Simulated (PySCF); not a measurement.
**Gas-phase XPS of Cu(CNMe)(SMe), computed**

Species: Cu(CNMe)(SMe), C3H6CuNS (singlet state).
Geometry (PBE0-D3(BJ)/def2-SVP, Å), atoms numbered from 1 in this order:
```
atom  x, y, z in Å
Cu1    0.296   -0.605   -0.897
C2     0.297   -0.633    0.941
N3     0.286   -0.635    2.108
C4     0.276   -0.634    3.513
H5     0.736   -1.558    3.891
H6    -0.758   -0.573    3.882
H7     0.843    0.230    3.892
S8     0.321   -0.629   -3.048
C9    -0.427    0.984   -3.472
H10   -1.454    1.083   -3.087
H11   -0.473    1.058   -4.569
H12    0.171    1.831   -3.104
```

Method used: PySCF 2.14.0, delta-SCF UKS SCAN, pcX-2 on the ionised atom (unc-x2c-TZVPall on a metal), pcseg-1 elsewhere, spin-free X2C. Each binding energy is the total energy of the core-ionised species, with the hole localised on one atom, minus that of the ground state; both are solved self-consistently, so orbital relaxation is included.

Q: List the computed XPS lines with their assignment.

A: 
```json
{"atom(s)": "C9", "environment": "carbon bonded to S and 3 H", "level": "C 1s", "binding energy (eV)": "290.14", "2p1/2 (eV)": "–", "above the level's lowest (eV)": "0.00", "count": "1"}
{"atom(s)": "C4", "environment": "carbon bonded to N and 3 H", "level": "C 1s", "binding energy (eV)": "293.68", "2p1/2 (eV)": "–", "above the level's lowest (eV)": "+3.54", "count": "1"}
{"atom(s)": "Cu1", "environment": "copper bonded to C and S", "level": "Cu 2p3/2", "binding energy (eV)": "938.05", "2p1/2 (eV)": "958.70", "above the level's lowest (eV)": "0.00", "count": "1"}
{"atom(s)": "S8", "environment": "sulfur bonded to C and Cu", "level": "S 1s", "binding energy (eV)": "2474.70", "2p1/2 (eV)": "–", "above the level's lowest (eV)": "0.00", "count": "1"}
```

Lowest listed C 1s: C9, bonded to S and 3 H. Highest, 3.54 eV above it: C4, bonded to N and 3 H.

Q: Which effective nuclear charge Zeff reproduces each element's mean 1s value in the hydrogen-like formula E = 13.606 eV × Zeff²?

A: C (Z = 6): mean 291.9 eV, Zeff = 4.63, Z − Zeff = 1.37; S (Z = 16): mean 2474.7 eV, Zeff = 13.49, Z − Zeff = 2.51. Means run over the listed sites, weighted by atom count.

Q: Which photon energy gives electrons from C 1s of C9 a kinetic energy of 150 eV, and what is their de Broglie wavelength?

A: hν = 290.14 + 150 = 440.14 eV, recoil neglected; λ = 12.264 Å/√(E/eV) = 1.00 Å.

The list is incomplete; no value stands for C 1s of C2 (hole states with ⟨S²⟩ of 1 or more are left out). The 2p values aren't plain energy differences: one relaxed spin-free 2p hole is combined with a matrix within the shell (ground-state 2p orbital-energy differences and spin–orbit coupling). 2p3/2, the mean of its two sublevels, lies a third of the splitting below the shell's mean and 2p1/2 two thirds above it; the statistical areas are 2:1. 2p1/2 minus 2p3/2 (ligand field included): Cu 20.65 eV. Satellites of the metal's 2p lines aren't described. No level of nitrogen is listed. Isolated species at its PBE0-D3(BJ)/def2-SVP geometry, gas phase. Metal 2p energies of this one-determinant scheme are less reliable than its 1s energies.

Hardware: an Arm Neoverse V1 with one thread, shared host with 32 logical CPUs at a one-minute load of 17. Cost: 80 s, 0.69 GiB resident at most.
